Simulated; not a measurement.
Reactions of `OC=C[SiH3]`.

Calculated with an electronic-structure code (gas phase, PBE0-D4/def2-TZVP geometries, no zero-point term in ΔE). CCSD(T)/CBS is the MP2 limit (def2-TZVPP, def2-QZVPP) plus CCSD(T) − MP2 in def2-TZVPP, frozen cores. This one scheme is used for every species. Double bonds are as drawn, so ΔE can hold a change between cis and trans. DFT in def2-TZVPP. For Br, Ga, Ge outer-core shells are correlated without core-valence functions, which leaves a few kJ/mol of doubt a bond. Scalar relativity is left out up to krypton. One conformer a species, not always the lowest.

```tsv
reaction	HF/CBS(def2) (kJ/mol)	PBE0-D4 (kJ/mol)
`O/C=C/[SiH3]` + `[CH3][Ga]([SiH3])[SH]` → `O/C=C/[SiH2][SiH3]` + `[CH3][GaH][SH]`	26	24
`O/C=C/[SiH3]` + `CBr` → `O/C=C\CBr` + SiH₄	44	39
`O/C=C/[SiH3]` + `BB(C)CC` → `CCB(C)[SiH3]` + `B/C=C/O`	-30	-43
`O/C=C/[SiH3]` + H–F → `F/C=C/[SiH3]` + H₂O	10	20
`O/C=C/[SiH3]` + `C[SiH2][SiH](O)Cl` → `O/C=C/[SiH2]Cl` + `C[SiH2][SiH2]O`	17	20
`O/C=C/[SiH3]` + `N[C](O)(F)[GeH3]` → `O/C=C/[SiH2]O` + `N[CH](F)[GeH3]`	-146	-134
`O/C=C/[SiH3]` → `O=CC[SiH3]`	-29	-20
`O/C=C/[SiH3]` → `C=C(O)[SiH3]`	30	27
```

Give the CCSD(T)/CBS values in the same order. (Best estimate.)

The calculation gave: 27, 40, -36, 18, 19, -143, -21, 24 kJ/mol.

Largest T1 diagnostic: 0.014, for `O=CC[SiH3]`.

Wall times of runs on species here (2 to 16 atoms): PBE0-D4/def2-TZVPP single point (21 runs), 0.15 to 4.7 s each; PBE0-D4/def2-TZVP vibrational analysis (11 runs), 0.8 s to 3.2 min each. They ran on 2 to 4 threads of various AMD EPYC, Arm Neoverse and Intel Xeon processors (where recorded). Some hosts were shared, and the program was a development build.
